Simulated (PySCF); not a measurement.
Geometries of 4 isomers of C2H5ClO2Si, from PySCF, PBE0-D3(BJ)/def2-SVP geometry optimisation, gas phase. One conformer each, no zero-point energy, no frequencies.

Question: Which is lowest in electronic energy at this level?
A.
```xyz
11
angstrom
C     -2.102    1.860    1.733
Si    -0.995    2.877    0.656
Cl    -1.375    4.881    0.938
O      0.644    2.731    1.159
C      1.255    1.563    1.004
O      0.732    0.580    0.555
H     -3.157    2.025    1.464
H     -1.967    2.138    2.790
H     -1.861    0.794    1.607
H     -1.076    2.591   -0.795
H      2.311    1.612    1.340
```
B.
```xyz
11
angstrom
O     -1.585    0.529   -0.500
Si    -0.785    0.149    0.893
O      0.763   -0.432    0.603
C      1.895    0.295    0.551
C      3.019   -0.193    0.018
Cl     4.475    0.729   -0.024
H     -1.266    1.260   -1.037
H     -1.537   -0.961    1.509
H     -0.616    1.343    1.774
H      1.870    1.306    0.981
H      3.078   -1.195   -0.411
```
C.
```xyz
11
angstrom
O      0.774    0.666   -0.967
Si    -0.449    0.607    0.136
O     -0.780   -0.932    0.742
C     -2.170   -0.904    0.388
C     -2.260    0.419   -0.402
Cl    -3.437    1.606    0.210
H      0.815   -0.030   -1.630
H     -0.126    1.665    1.118
H     -2.811   -0.883    1.285
H     -2.429   -1.793   -0.211
H     -2.452    0.277   -1.475
```
D.
```xyz
11
angstrom
O      1.981    1.103    0.112
Si     0.460    0.709    0.591
O     -0.530   -0.091   -0.517
C     -1.493    0.968   -0.605
C     -0.857    2.050    0.288
Cl    -0.183    3.437   -0.631
H      2.020    1.765   -0.590
H      0.613    0.009    1.885
H     -1.627    1.297   -1.648
H     -2.469    0.636   -0.211
H     -1.497    2.453    1.082
```

Answer: A. That is `C[Si@@H](Cl)OC=O`, 35.6 kcal/mol below the next.

```csv
SMILES,atoms numbered as above,E (Eh),relative (kcal/mol),relative (kJ/mol),dipole (D)
C[Si@@H](Cl)OC=O,[CH3:1][Si@@H:2]([Cl:3])[O:4][CH:5]=[O:6],-978.54911,0.0,0.0,0.86
O[Si@@H]1OC[C@@H]1Cl,[OH:1][Si@@H:2]1[O:3][CH2:4][C@@H:5]1[Cl:6],-978.49240,35.6,148.9,1.65
O[Si@@H]1OC[C@H]1Cl,[OH:1][Si@@H:2]1[O:3][CH2:4][C@H:5]1[Cl:6],-978.49033,36.9,154.3,2.27
O[SiH2]O/C=C/Cl,[OH:1][SiH2:2][O:3]/[CH:4]=[CH:5]/[Cl:6],-978.47517,46.4,194.1,1.77
```

As drawn, the lowest has a C=O bond, a C(=O)–O unit and an Si–C bond, which the highest lacks; the highest has an O–H bond and a C=C bond outside aromatic rings, which the lowest lacks.

Run times: 4 timed runs behind this (PBE0-D3(BJ)/def2-SVP geometry optimisation; inputs of 11 atoms) needed 20 s to 2.2 min of wall time each, on one thread of Intel Xeon 6975P-C or Intel Xeon Platinum 8488C. The hosts were shared with other jobs.
